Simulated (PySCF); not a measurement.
Structure problem from calculated spectra and properties.

Formula: C4H11AlO.

| Item | Value |
| --- | --- |
| Triplet | lowest triplet excitation (Tamm–Dancoff): 6.28 eV [TDA wB97X-D/def2-SVPD] |
| Valence photoelectron | vertical ionisation energy: 9.57 eV [ΔSCF wB97X-D/def2-SVPD] |
| 13C NMR | chemical shifts (computed TMS as zero) by class: 65.4 (2 C), 24.9 (2 C) ppm [GIAO HF/pcSseg-1] |
| XPS | C1s 291.7 (×2), C1s 293.0 (×2), O1s 539.9, Al1s 1565.5 eV [ΔSCF SCAN, pcX-2 on the ionised atom, pcseg-1 elsewhere, spin-free X2C] |
| Rotational structure | rotational constants A, B, C: 6.124, 1.791, 1.512 GHz [PBE0-D3(BJ)/def2-SVP] |
| UV, first state | lowest singlet excitation: 6.60 eV (188 nm, f = 0.012) [TDDFT wB97X-D/def2-SVPD] |

Electronic properties: PySCF, gas phase, density fitting. Levels stand in brackets. The structure is a single PBE0-D3(BJ)/def2-SVP conformer in the gas phase; no vibrational or solvent corrections. NMR values are class means; diastereotopic atoms form classes of their own.

**Question.** What is the compound? Reason from the data.

**Answer.** Numbering: `[AlH3-:1][O+:2]1[CH2:3][CH2:4][CH2:5][CH2:6]1`. 4 carbons fall into 2 classes; from least to most shielded: ring sp3 carbon bound to oxygen [C3/C6] (65.4 ppm, 2 C), ring CH2 carbon [C4/C5] (24.9 ppm, 2 C). The core levels belong to: C1s 291.7 eV, ring CH2 carbon [C4/C5]; C1s 293.0 eV, sp3 carbon bound to oxygen [C3/C6]; O1s 539.9 eV, oxygen bonded to Al and 2 C [O2]; Al1s 1565.5 eV, aluminium bonded to O and 3 H [Al1]. One atom of each topological class was ionised and stands for its class. The first electron is taken from the HOMO, whose largest Löwdin shares are 0.36 on an Al–H hydrogen, 0.36 on the aluminium bonded to O and 3 H, 0.14 on an Al–H hydrogen and 0.07 on an Al–H hydrogen. The optimised geometry has point group C1 and is an asymmetric top. Structure: `[AlH3-][O+]1CCCC1`. Computed isomers that give other values at the same levels: `CCCC[O][AlH2]` (core binding energies: C1s 290.5, C1s 290.7, C1s 290.8, C1s 292.0, O1s 537.2, Al1s 1567.1 eV); `C=[CH][AlH2-][O+](C)C` (lowest singlet excitation: 5.75 eV (216 nm, f = 0.004)). The assignments are read from this structure; whether some other isomer fits the data as well wasn't checked.

Run times: 6 timed runs behind this (inputs of 17 atoms) took 9.9 s to 5.2 min of wall time each (median 2.2 min), on one thread (processor not recorded). For example: HF/pcSseg-1 NMR shielding, 9.9 s; TDDFT wB97X-D/def2-SVPD (2 runs), 3 to 5.2 min each; PBE0-D3(BJ)/def2-SVP geometry optimisation, 4.2 min. Each time covers all that its run computed.
